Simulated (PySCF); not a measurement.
The aim was a calculation of nitrogen trifluoride (F$_{3}$N), singlet, geometry from GFN2-xTB with PBE0/6-31G* (PySCF).

PySCF was given this input:
```python
from pyscf import gto, scf, dft

mol = gto.Mole()
mol.atom = '''
    F     1.20128494   -0.26998230   -0.10520923
    N    -0.00409592    0.00512297    0.45871637
    F    -0.36627944    1.17242234   -0.13531499
    F    -0.83181978   -0.90642457   -0.11625518
'''
mol.basis = '6-31g*'
mol.verbose = 4
mol.build()

mf = dft.RKS(mol)
mf.xc = '25*HF + 0.75*PBE, PBE'
mf.kernel()
```

What the program printed (banner, timings and long lists left out):

```
PySCF version 2.14.0

[INPUT] verbose = 4
[INPUT] num. atoms = 4
[INPUT] num. electrons = 34
[INPUT] charge = 0
[INPUT] spin (= nelec alpha-beta = 2S) = 0
[INPUT] symmetry False subgroup None
[INPUT] Mole.unit = angstrom
[INPUT] Symbol           X                Y                Z      unit          X                Y                Z       unit  Magmom
[INPUT]  1 F      1.201284940000  -0.269982300000  -0.105209230000 AA    2.270099534165  -0.510192605480  -0.198816630476 Bohr   0.0
[INPUT]  2 N     -0.004095920000   0.005122970000   0.458716370000 AA   -0.007740167028   0.009681010244   0.866848308155 Bohr   0.0
[INPUT]  3 F     -0.366279440000   1.172422340000  -0.135314990000 AA   -0.692167826659   2.215557124922  -0.255708271648 Bohr   0.0
[INPUT]  4 F     -0.831819780000  -0.906424570000  -0.116255180000 AA   -1.571911569196  -1.712894189877  -0.219690450762 Bohr   0.0

nuclear repulsion = 133.958002040081
number of shells = 24
number of NR pGTOs = 108
number of NR cGTOs = 56
basis = 6-31g*
ecp = {}

******** <class 'pyscf.dft.rks.RKS'> ********
method = RKS
initial guess = minao
damping factor = 0
level_shift factor = 0
DIIS = <class 'pyscf.scf.diis.CDIIS'>
diis_start_cycle = 1
diis_space = 8
diis_damp = 0
SCF conv_tol = 1e-09
SCF conv_tol_grad = None
SCF max_cycles = 50
direct_scf = True
direct_scf_tol = 1e-13
XC library pyscf.dft.libxc version 7.1.2
    S. Lehtola, C. Steigemann, M. J. T. Oliveira, and M. A. L. Marques,  SoftwareX 7, 1–5 (2018)
XC functionals = 25*HF + 0.75*PBE, PBE
    J. P. Perdew, K. Burke, and M. Ernzerhof,  Phys. Rev. Lett. 77, 3865 (1996)
    J. P. Perdew, K. Burke, and M. Ernzerhof,  Phys. Rev. Lett. 78, 1396 (1997)
    J. P. Perdew, K. Burke, and M. Ernzerhof,  Phys. Rev. Lett. 77, 3865 (1996)
    J. P. Perdew, K. Burke, and M. Ernzerhof,  Phys. Rev. Lett. 78, 1396 (1997)
radial grids:
    Treutler-Ahlrichs [JCP 102, 346 (1995); DOI:10.1063/1.469408] (M4) radial grids

becke partition: Becke, JCP 88, 2547 (1988); DOI:10.1063/1.454033
pruning grids: <function nwchem_prune>
grids dens level: 3
symmetrized grids: False
atomic radii adjust function: <function treutler_atomic_radii_adjust>
small_rho_cutoff = 0
Set gradient conv threshold to 3.16228e-05
Initial guess from minao.
tot grids = 56688
init E= -1251.61698041128
  HOMO = -22.3375567772936  LUMO = -16.1986380275648  gap/eV = 167.04849
cycle= 1 E= -1404.02138334799  delta_E= -152  |g|= 51.8  |ddm|= 5.12
  HOMO = -23.9119101397932  LUMO = -8.40844040406023  gap/eV = 421.87090
cycle= 2 E= -1459.16317344261  delta_E= -55.1  |g|= 27.7  |ddm|= 4.17
  HOMO = -25.4346784261204  LUMO = -6.1545587705988  gap/eV = 524.63878
cycle= 3 E= -1475.3743255482  delta_E= -16.2  |g|= 3.09  |ddm|= 5.88
  HOMO = -25.356907853528  LUMO = -7.4348294969097  gap/eV = 487.68459
cycle= 4 E= -1475.70880107172  delta_E= -0.334  |g|= 2.81  |ddm|= 0.494
  HOMO = -25.3737465227577  LUMO = -7.41982593284469  gap/eV = 488.55106
cycle= 5 E= -1475.73247780851  delta_E= -0.0237  |g|= 2.87  |ddm|= 0.0228
  HOMO = -25.8873443220369  LUMO = -7.21193983045819  gap/eV = 508.18364
cycle= 6 E= -1475.38641858788  delta_E= 0.346  |g|= 0.621  |ddm|= 0.881
  HOMO = -25.2335953565703  LUMO = -7.28387017536269  gap/eV = 488.43690
cycle= 7 E= -1475.39239633695  delta_E= -0.00598  |g|= 0.16  |ddm|= 0.164
  HOMO = -25.4296839020597  LUMO = -7.28890892356568  gap/eV = 493.63563
cycle= 8 E= -1475.39343538901  delta_E= -0.00104  |g|= 0.0956  |ddm|= 0.0533
  HOMO = -25.3633689511441  LUMO = -7.26200399730334  gap/eV = 492.56323
cycle= 9 E= -1475.39375061327  delta_E= -0.000315  |g|= 0.0474  |ddm|= 0.0207
  HOMO = -25.3703208549833  LUMO = -7.26056547550556  gap/eV = 492.79154
cycle= 10 E= -1475.39388151064  delta_E= -0.000131  |g|= 0.0165  |ddm|= 0.0128
  HOMO = -25.3469776929443  LUMO = -7.25223899947954  gap/eV = 492.38292
cycle= 11 E= -1475.39389242839  delta_E= -1.09e-05  |g|= 0.0029  |ddm|= 0.00774
  HOMO = -25.3499487833039  LUMO = -7.25352886721077  gap/eV = 492.42867
cycle= 12 E= -1475.39389290707  delta_E= -4.79e-07  |g|= 0.00275  |ddm|= 0.000913
  HOMO = -25.3509351135385  LUMO = -7.25399345891033  gap/eV = 492.44287
cycle= 13 E= -1475.39389255714  delta_E= 3.5e-07  |g|= 0.00136  |ddm|= 0.00055
  HOMO = -25.3498634496787  LUMO = -7.2534766504031  gap/eV = 492.42777
cycle= 14 E= -1475.39389258686  delta_E= -2.97e-08  |g|= 0.000131  |ddm|= 0.000497
  HOMO = -25.3498248136501  LUMO = -7.25346316909734  gap/eV = 492.42708
cycle= 15 E= -1475.39389258718  delta_E= -3.26e-10  |g|= 6.65e-05  |ddm|= 3.97e-05
  HOMO = -25.349830731812  LUMO = -7.25346925628754  gap/eV = 492.42708
cycle= 16 E= -1475.39389258718  delta_E= 6.14e-12  |g|= 1.71e-05  |ddm|= 1.79e-05
  HOMO = -25.3498292990876  LUMO = -7.25346925626424  gap/eV = 492.42704
Extra cycle  E= -1475.39389258718  delta_E= -1.82e-12  |g|= 9.02e-06  |ddm|= 2.44e-06
converged SCF energy = -1475.39389258718
```

Question: Diagnose this run.

Answer: Exact exchange was typed in per cent. The run ends without an error, but with the wrong result: -1475.39389 Eh against -353.73424 Eh for the correct input (-1121.66 Eh). Signs: functional in use 25*HF + 0.75*PBE, PBE in place of pbe0. Mend: '0.25*HF + 0.75*PBE, PBE'.
```diff
 mf = dft.RKS(mol)
-mf.xc = '25*HF + 0.75*PBE, PBE'
+mf.xc = 'pbe0'
 mf.kernel()
```
